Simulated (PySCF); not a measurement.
A survey of ¹⁹F NMR shifts

Computed data (PySCF 2.14.0 with density-fitted response routines): PBE0/pcSseg-1 with gauge-including orbitals, geometry from GFN2-xTB. Single conformer, one averaged value for each set of equivalent atoms, isolated molecule, non-relativistic Hamiltonian.

Shieldings were converted by a linear fit to measured shifts: ¹⁹F: δ = 146.13 − 0.903σ +14.6 on sp3 carbon (rms 6.0 ppm, 223 shifts, 7.0 ppm with the 5 outliers that the fit left out vs CFCl3, solution or neat liquid). A few per cent of atoms miss by over 2 rms, more outside the fitted compound classes.

Task: Give the ¹⁹F shifts of `FC[C@@H]1C[C@@H](F)OCC[SiH2]1`, `CC(C)(CC(F)(F)F)C(=O)F`, `O[C@@H]1C[C@@H](CF)[SiH2][C@@H]1CF`, `CC(C)[C@@H](F)C(F)(F)C(=O)F`, `C#C[C@H]1CC=C1CF`, `C[C@@H]1C[SiH2][C@H](OC(F)F)C1`, `CC[C@@H](OCF)C(F)F`.

Result: 
```csv
compound,environment,δ (ppm)
[F:1][CH2:2][C@@H:3]1[CH2:4][C@@H:5]([F:6])[O:7][CH2:8][CH2:9][SiH2:10]1,F6: fluorine on an sp3 carbon,-149.2
[F:1][CH2:2][C@@H:3]1[CH2:4][C@@H:5]([F:6])[O:7][CH2:8][CH2:9][SiH2:10]1,F1: fluorine on an sp3 carbon,-207.2
[CH3:1][C:2]([CH3:3])([CH2:4][C:5]([F:6])([F:7])[F:8])[C:9](=[O:10])[F:11],F11: fluorine bonded to C,15.7
[CH3:1][C:2]([CH3:3])([CH2:4][C:5]([F:6])([F:7])[F:8])[C:9](=[O:10])[F:11],F6/7/8: fluorine of a CF3 group (×3),-62.6
[OH:1][C@@H:2]1[CH2:3][C@@H:4]([CH2:5][F:6])[SiH2:7][C@@H:8]1[CH2:9][F:10],F10: fluorine on an sp3 carbon,-214.7
[OH:1][C@@H:2]1[CH2:3][C@@H:4]([CH2:5][F:6])[SiH2:7][C@@H:8]1[CH2:9][F:10],F6: fluorine on an sp3 carbon,-223.8
[CH3:1][CH:2]([CH3:3])[C@@H:4]([F:5])[C:6]([F:7])([F:8])[C:9](=[O:10])[F:11],F11: fluorine bonded to C,29.9
[CH3:1][CH:2]([CH3:3])[C@@H:4]([F:5])[C:6]([F:7])([F:8])[C:9](=[O:10])[F:11],F7: fluorine of a CF2 group,-102.2
[CH3:1][CH:2]([CH3:3])[C@@H:4]([F:5])[C:6]([F:7])([F:8])[C:9](=[O:10])[F:11],F8: fluorine of a CF2 group,-108.6
[CH3:1][CH:2]([CH3:3])[C@@H:4]([F:5])[C:6]([F:7])([F:8])[C:9](=[O:10])[F:11],F5: fluorine on an sp3 carbon,-210.2
C#C[C@H]1CC=C1CF,fluorine on an sp3 carbon,-217.4
[CH3:1][C@@H:2]1[CH2:3][SiH2:4][C@H:5]([O:6][CH:7]([F:8])[F:9])[CH2:10]1,F8: fluorine of a CF2 group,-82.0
[CH3:1][C@@H:2]1[CH2:3][SiH2:4][C@H:5]([O:6][CH:7]([F:8])[F:9])[CH2:10]1,F9: fluorine of a CF2 group,-84.1
[CH3:1][CH2:2][C@@H:3]([O:4][CH2:5][F:6])[CH:7]([F:8])[F:9],F8: fluorine of a CF2 group,-126.3
[CH3:1][CH2:2][C@@H:3]([O:4][CH2:5][F:6])[CH:7]([F:8])[F:9],F9: fluorine of a CF2 group,-129.9
[CH3:1][CH2:2][C@@H:3]([O:4][CH2:5][F:6])[CH:7]([F:8])[F:9],F6: fluorine on an sp3 carbon,-153.5
```

Cost: 7 timed runs behind this (PBE0/pcSseg-1 NMR shielding; inputs of 15 to 22 atoms) needed 26 s to 5.2 min of wall time each (median 2.4 min), on one thread of various Arm Neoverse and Intel Xeon processors (where recorded). Some hosts were shared with other jobs, which can slow a run.
